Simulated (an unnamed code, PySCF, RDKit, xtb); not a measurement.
Complex: GeH3I (SMILES [GeH3][I]) (first 5 atoms) with CH4 (SMILES C); geometry from B3LYP-D3(BJ)/def2-TZVP, rigid monomers moved along the line of their centres of mass till Ge1···C6 is 4.40 Å.
(charge 0, multiplicity 1):
```xyz
10

Ge    -0.9660     1.1365     0.7584
I      0.2171    -0.9970     0.0510
H      0.0675     2.0284     1.4540
H     -1.5092     1.7979    -0.5139
H     -2.0998     0.7416     1.7102
C      0.1389    -0.0058     4.8582
H      0.5189    -0.5949     4.0249
H      0.5179    -0.4139     5.7941
H      0.4682     1.0275     4.7553
H     -0.9498    -0.0425     4.8623
```

Monomers are frozen at their geometry in the pair; levels with a basis set take the counterpoise correction. RDKit's UFF carries no charges.

Cores are frozen in the correlated methods. Filled d and f shells under p-block atoms count as core. CBS: X⁻³ extrapolation of the correlation energy, Hartree–Fock from the larger set.

Run with the unnamed code (Gaussian orbitals); PySCF for the dispersion terms; RDKit for the force fields; xtb for the GFN methods.  In def2 rows elements past Kr take small-core potentials, without spin–orbit coupling.

| level | interaction energy (meV) |
|---|---|
| UFF | -39.1 |
| GFN1-xTB | -56.6 |
| PBE-D4/def2-TZVPPD | -47.0 |
| r2SCAN-D4/def2-TZVPPD | -33.1 |
| B3LYP-D4/def2-TZVPPD | -36.7 |
| wB97M-V/def2-TZVPPD | -35.2 |
| MP2/def2-SVPD | … |
| MP2/def2-TZVPPD | … |
| MP2/CBS(def2-SVPD, def2-TZVPPD) + ΔCCSD(T)/def2-SVPD | -34.9 |

Task: Complete the blanks.

Result: 
- MP2/def2-SVPD, interaction energy (meV): -30.8
- MP2/def2-TZVPPD, interaction energy (meV): -34.0

The unnamed code is an electronic-structure program.
